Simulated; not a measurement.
Neutral rubidium, 37 electrons, occupied as [Kr] 5s1. All-electron calculation, Dirac Kohn-Sham, OLYP, spin-unpolarised, spherical densities, point nucleus. Program: a radial shooting solver on a logarithmic mesh with Libxc functionals.

Normalised radial functions P(r) = r R(r) (large component), r in bohr:

```
   r/bohr * 3d5/2, o 4s1/2, + 4p1/2 (the largest magnitude, 1.37, reaches the edge; | marks zero, & curves that meet)
 0.006143                             & o
 0.007152                             & o
 0.008326                             &  o
 0.009693                             &  o
  0.01119                             &  o
  0.01303                             *+ o
  0.01517                             *+ o
  0.01766                             *+  o
  0.02056                             *+  o
  0.02394                             *+ o
  0.02786                             * +o
  0.03244                             * +o
  0.03776                             |*o+
  0.04361                             |& +
  0.05077                             o*  +
  0.05911                            o| * +
  0.06881                          o  |  * +
  0.08011                         o   |   *+
  0.09326                        o    |    &
   0.1086                       o     |    + *
   0.1264                       o     |   +    *
   0.1471                        o    |  +        *
   0.1699                         o   |+            *
   0.1978                            &|                 *
   0.2303                          +  | o                  *
   0.2681                       +     |    o                  *
   0.3121                      +      |       o                 *
   0.3634                     +       |        o                 *
    0.423                     +       |        o                 *
   0.4924                       +     |      o                  *
   0.5733                          +  |  o                   *
   0.6621                          o  |+                  *
   0.7708                     o       |     +         *
   0.8973                o            |         + *
    1.045            o                |        *    +
    1.216          o                  |     *         +
    1.416           o                 |  *             +
    1.648             o               | *             +
    1.919                 o           |*            +
    2.234                    o        *          +
     2.58                       o     *       +
    3.003                          o  *     +
    3.496                           o *   +
     4.07                            o* +
    4.738                             &+
    5.516                             &
    6.421                             &
    7.475                             &
    8.703                             &
    10.05                             &
     11.7                             &
    13.62                             &
    15.86                             &
    18.46                             &
```

3d5/2: eigenvalue -104.15 eV, 0 radial nodes, <r> = 0.525 bohr, 90 % of the charge inside 0.855 bohr. 4s1/2: eigenvalue -31.959 eV, 3 radial nodes at r = 0.0515, 0.209, 0.617 bohr, <r> = 1.45 bohr, 90 % of the charge inside 2.14 bohr. 4p1/2: eigenvalue -16.618 eV, 2 radial nodes at r = 0.184, 0.632 bohr, <r> = 1.69 bohr, 90 % of the charge inside 2.56 bohr.

The calculation behind this needed 0.11 s of wall time on one thread (processor not recorded).
